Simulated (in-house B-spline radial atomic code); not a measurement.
Ionisation energies with and without relativity, with size and susceptibility from the Dirac run. Dirac energy differences include first-order Breit, QED and recoil terms. NIST's values go from ground level to ground level; the uncertainty of those that are theory runs from under 0.1 % in few-electron ions to several per cent in heavy many-electron ones. Computed with a B-spline radial code for spherical atoms: non-relativistic Hartree-Fock and Dirac-Hartree-Fock, averages of the configuration (point nuclei without relativity, finite nuclei with it).

```csv
ion,configuration,configuration after,ionisation non-relativistic (eV),ionisation Dirac Breit and QED (eV),tabulated value (eV),radius at density 0.001 (bohr),diamagnetic susceptibility (10⁻⁶ cm³/mol)
Ni3+,[Ar] 3d7,[Ar] 3d6,55.48,55.12,54.92,2.618,-10.125
Ge3+,[Ar] 3d10 4s1,[Ar] 3d10,43.98,44.60,45.7155,3.074,-11.618
Nb3+,[Kr] 4d2,[Kr] 4d1,36.26,35.80,37.611,3.288,-20.015
Sb3+,[Kr] 4d10 5s2,[Kr] 4d10 5s1,?,?,?,?,?
Os3+,[Xe] 4f14 5d5,[Xe] 4f14 5d4,?,?,?,?,?
Np3+,[Rn] 5f4,[Rn] 5f3,38.38,31.13,33.8,3.561,-40.918
Am3+,[Rn] 5f6,[Rn] 5f5,41.73,33.80,36.8,3.479,-40.125
Bh3+,[Rn] 5f14 6d4,[Rn] 5f14 6d3,37.08,34.98,37.3,3.653,-41.555
```

(1) Fill in the row of Sb3+.

(2) Fill in the row of Os3+.

Results:

(1) ionisation non-relativistic (eV): 40.15; ionisation Dirac Breit and QED (eV): 41.62; tabulated value (eV): 43.804; radius at density 0.001 (bohr): 3.495; diamagnetic susceptibility (10⁻⁶ cm³/mol): -23.979.

(2) ionisation non-relativistic (eV): 41.29; ionisation Dirac Breit and QED (eV): 40.04; tabulated value (eV): 41; radius at density 0.001 (bohr): 3.381; diamagnetic susceptibility (10⁻⁶ cm³/mol): -29.189.

Run times: 32 timed runs behind this took 0.04 to 2.3 s of wall time each (median 0.58 s), on one thread (processor not recorded).
